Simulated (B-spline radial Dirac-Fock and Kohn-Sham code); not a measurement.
Characteristic X-ray lines: Rf⁹¹⁺

System: the Rf⁹¹⁺ ion, [Ne] 3s2 3p1 (predicted ground configuration).

The run's input, task.json:

```json
{"items": [{
  "Z": 104,
  "q": 91,
  "cfg": [[1, 0, 2], [2, 0, 2], [2, 1, 6], [3, 0, 2], [3, 1, 1]],
  "A": 267,
  "rrms": 5.9532,
  "do": ["binding"]
}]}
```

Command: `python xray_run.py task.json out`

Level of theory: multi-electron Dirac-Fock with separately optimised hole states, Breit and Lamb-shift corrections added in first order; a radial atomic solver. A line energy is the difference of two single-hole energies; the list is a selection of electric-dipole transitions between resolved j subshells. Correlation energy is missing from these numbers.

```
line  energy (eV)  wavelength (Å)
 Kα1     134542.6        0.092152
 Kα2     127259.6        0.097426
  Lη      23282.2         0.53253
  Lℓ      15999.2         0.77494
```

Values without a named source are computed, but for edge energies of neutral atoms, which are taken from tables.
